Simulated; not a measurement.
Ag(CO)(OMe) (C₂H₃AgO₂), 8 atoms. Hardware: 4 threads of Arm Neoverse V2 on a shared host.

In the def2 sets Ag takes a core potential; there is no spin–orbit coupling. Correlated methods freeze 4 core orbitals; core or outer-core shells of Ag are correlated, in sets that lack core-valence functions.

(1) How many basis functions does each of these runs have, and roughly what does it cost? BHLYP-D4/def2-TZVP, charge 0 singlet, energy, from earlier orbitals; revPBE-D4/def2-TZVP, charge 0 singlet, energy, from earlier orbitals; ωB97M-V/def2-TZVP, charge 0 singlet, energy, from earlier orbitals; LC-ωPBE/def2-TZVP, charge 0 singlet, energy, from earlier orbitals; CCSD(T)/def2-TZVP, charge 0 singlet, energy, from earlier orbitals; PBE-D4/def2-TZVP, charge 0 triplet at the geometry of the charge 0 singlet, energy, from earlier orbitals; PBE0-D4/def2-SVP, charge 1 doublet at the geometry of the charge 0 singlet, energy with a search over starts; PBE-D4/def2-TZVP, charge 0 singlet, energy, from earlier orbitals; r2SCAN-D4/def2-TZVP, charge 0 singlet, energy, from earlier orbitals; PBE0-D4/def2-TZVP, charge 1 doublet at the geometry of the charge 0 singlet, energy, from earlier orbitals; B3LYP-D4/def2-SVP, charge 0 singlet, relaxation, 15 steps; CAM-B3LYP-D4/def2-TZVP, charge 0 singlet, energy, from earlier orbitals.

## Answers

(1) Other jobs shared the machine, so times can vary by a factor of up to 3. A dash marks memory too small to be measured apart from the calling script's.

| run | functions | fitting or Cholesky vectors | wall time | peak host memory (GiB) |
| --- | --- | --- | --- | --- |
| revPBE-D4/def2-TZVP, charge 0 singlet, energy, from earlier orbitals | 182 | 1147 | 1.4 s | – |
| PBE-D4/def2-TZVP, charge 0 singlet, energy, from earlier orbitals | 182 | 1147 | 1.5 s | – |
| BHLYP-D4/def2-TZVP, charge 0 singlet, energy, from earlier orbitals | 182 | 1367 | 2 s | – |
| CAM-B3LYP-D4/def2-TZVP, charge 0 singlet, energy, from earlier orbitals | 182 | 1152 | 2 s | – |
| LC-ωPBE/def2-TZVP, charge 0 singlet, energy, from earlier orbitals | 182 | 1147 | 2.3 s | – |
| r2SCAN-D4/def2-TZVP, charge 0 singlet, energy, from earlier orbitals | 182 | 1147 | 2.9 s | – |
| PBE0-D4/def2-SVP, charge 1 doublet at the geometry of the charge 0 singlet, energy with a search over starts | 102 | 1034 | 5.5 s | – |
| ωB97M-V/def2-TZVP, charge 0 singlet, energy, from earlier orbitals | 182 | 1147 | 6.5 s | – |
| PBE-D4/def2-TZVP, charge 0 triplet at the geometry of the charge 0 singlet, energy, from earlier orbitals | 182 | 1147 | 7 s | – |
| PBE0-D4/def2-TZVP, charge 1 doublet at the geometry of the charge 0 singlet, energy, from earlier orbitals | 182 | 1180 | 8 s | 0.72 |
| B3LYP-D4/def2-SVP, charge 0 singlet, relaxation, 15 steps | 102 | 1147 | 26 s | – |
| CCSD(T)/def2-TZVP, charge 0 singlet, energy, from earlier orbitals | 182 | 1350 | 1.8 min | 2.5 |
